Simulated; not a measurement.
Results of a calculation; reference values are marked as such.
Species: neutral meitnerium. Configuration: [Rn] 5f14 6d7 7s2 (a chosen configuration; the ground configuration is not known). Code: a radial shooting solver on a logarithmic mesh with Libxc functionals. Model: Dirac Kohn-Sham, HCTH/407, spin-unpolarised, spherical densities, finite nucleus; open shells are shared between the two j in proportion to 2j + 1; Fermi nuclear charge, rms radius 6.02 fm (estimated from 0.836 A^(1/3) + 0.57 fm).

Normalised radial functions P(r) = r R(r) (large component), r in bohr:

r	5f7/2	6d3/2	6d5/2
0.0006412	0.0000	0.0000	0.0000
0.001036	0.0000	0.0001	0.0000
0.001688	0.0000	0.0002	0.0000
0.00275	0.0000	0.0006	0.0002
0.00448	0.0000	0.0017	0.0007
0.007298	0.0001	0.0051	0.0027
0.01179	0.0007	0.0148	0.0093
0.01921	0.0041	0.0410	0.0293
0.0313	0.0208	0.0986	0.0780
0.05099	0.0880	0.1784	0.1546
0.08306	0.2863	0.1686	0.1668
0.1342	0.6091	-0.0778	-0.0411
0.2187	0.6200	-0.2588	-0.2449
0.3562	-0.2701	0.1739	0.1161
0.5803	-1.2046	0.3201	0.3271
0.9453	-0.9639	-0.4447	-0.3426
1.528	-0.3259	-0.8202	-0.7754
2.489	-0.0450	-0.5114	-0.5525
4.054	-0.0019	-0.1581	-0.2063
6.605	0.0000	-0.0235	-0.0414
10.76	0.0000	-0.0009	-0.0025

5f7/2: eigenvalue -48.423 eV, 1 radial node at r = 0.319 bohr, <r> = 0.784 bohr, 90 % of the charge inside 1.19 bohr. 6d3/2: eigenvalue -7.574 eV, 3 radial nodes at r = 0.120, 0.308, 0.733 bohr, <r> = 1.87 bohr, 90 % of the charge inside 2.87 bohr. 6d5/2: eigenvalue -5.307 eV, 3 radial nodes at r = 0.126, 0.321, 0.766 bohr, <r> = 2.05 bohr, 90 % of the charge inside 3.20 bohr.

Cost: the run behind this needed 0.3 s on one thread of Arm Neoverse N1. The host was shared with other jobs, which can slow a run.
